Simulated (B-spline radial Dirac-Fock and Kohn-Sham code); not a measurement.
Model: relativistic Hartree-Fock (Dirac-Fock) wave functions, averaged over the configuration. Program: a radial atomic solver.

Question: This computed X-ray form factor belongs to an atom or ion in its tabulated ground configuration. Which?

```tsv
sin θ/λ (Å⁻¹)	f₀
0.2	43.771
0.35	35.558
0.4	33.310
0.5	29.376
0.6	26.045
0.8	21.061
1	17.903
1.1	16.726
3.5	4.651
```

Answer: Cs³⁺, with 52 electrons in [Kr] 4d10 5s2 5p4. f₀ tends to the number of electrons as s goes to zero, which the first rows give only roughly, and the rate of fall reflects the nuclear charge, 55.

Question: This computed X-ray form factor belongs to an atom or ion in its tabulated ground configuration. Which?

| sin θ/λ (Å⁻¹) | f₀ |
| --- | --- |
| 0.35 | 56.895 |
| 0.4 | 55.992 |
| 0.5 | 53.906 |
| 0.6 | 51.511 |
| 0.7 | 48.882 |
| 0.9 | 43.233 |
| 1 | 40.360 |
| 4 | 10.124 |
| 5 | 7.452 |

Answer: Fm⁴⁰⁺, with 60 electrons in [Kr] 4d10 4f14. f₀ tends to the number of electrons as s goes to zero, which the first rows give only roughly, and the rate of fall reflects the nuclear charge, 100.

Question: This computed X-ray form factor belongs to an atom or ion in its tabulated ground configuration. Which?

```
sin θ/λ (Å⁻¹)      f₀
         0.05  20.871
         0.15  19.883
         0.23  18.528
         0.36  15.758
         0.44  13.995
         0.55  11.798
         0.85   7.956
         2.03   3.621
         2.52   2.541
```

Answer: Ni⁷⁺, with 21 electrons in [Ar] 3d3. f₀ tends to the number of electrons as s goes to zero, which the first rows give only roughly, and the rate of fall reflects the nuclear charge, 28.

Question: This computed X-ray form factor belongs to an atom or ion in its tabulated ground configuration. Which?

```tsv
sin θ/λ (Å⁻¹)	f₀
0.11	36.813
0.15	36.653
0.18	36.503
0.21	36.326
0.33	35.376
0.84	28.476
1.14	23.967
1.56	18.876
2.13	14.316
```

Answer: Au⁴²⁺, with 37 electrons in [Kr] 4d1. f₀ tends to the number of electrons as s goes to zero, which the first rows give only roughly, and the rate of fall reflects the nuclear charge, 79.
